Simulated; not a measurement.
An input meant for AlH2(CF3) (CH2AlF3) (charge 0, singlet; atoms displaced at random, 0.08 Å in each coordinate).

```yaml
crystal:
  periodic: [false, false, false]
  atoms:
    - {symbol: Al, position_ang: [0.523260, 1.044490, 0.135083]}
    - {symbol: H, position_ang: [2.242801, 0.917387, -0.041047]}
    - {symbol: H, position_ang: [-0.241290, 2.337280, -0.114557]}
    - {symbol: C, position_ang: [-0.391356, -0.627963, -0.060692]}
    - {symbol: F, position_ang: [0.256526, -1.792853, 0.666257]}
    - {symbol: F, position_ang: [-0.627792, -1.220139, -1.198051]}
    - {symbol: F, position_ang: [-1.604674, -0.653067, 0.564560]}
basis:
  gaussian: {orbitals: 6-31G}
total_charge: 4
hamiltonian: {xc: {name: revPBE}}
scf: {omitted_lower_state_checks: [starts]}
```

```sh
$ dft run in.yaml --threads 4 --pin off --events-out ev --progress --plain --max-ram 3916MiB
```

Output, abridged:

```
Functional definition: revPBE
554 factors; integrals over basis functions are off by at most 1.9e-4 eV
mean field evaluation 1: about -15645.9462 eV, gradient 1.8e2 eV
mean field evaluation 2: about -14676.1408 eV, gradient 4.5e2 eV
mean field evaluation 4: about -15532.5346 eV, gradient 2.3e2 eV
mean field evaluation 8: about -15704.2134 eV, gradient 4.3e1 eV
mean field evaluation 16: about -15721.5627 eV, gradient 1.6e0 eV
mean field -15721.58154528 eV, -577.7574653185 hartree, gradient 2.1e-5 eV, S^2 0.000000; 0 other end points of the search recorded, 0 dependent functions left out
reference -15721.58160117 eV, -577.7574673724 hartree; 22, 22 occupied and 31, 31 virtual orbitals, 554 factors
Total energy: -15721.58160117 eV, -577.7574673724 hartree
Checks for a lower state left out: starts
```

In this input the charge is far from what the species holds (4 typed, 0 meant). The run converged. The result belongs to that input, not to the species as meant.

The run behind this (7 atoms in its input) took 1.5 s of wall time on 4 threads of Intel Xeon Platinum 8259CL. The host was shared with other jobs. The program was a development build.
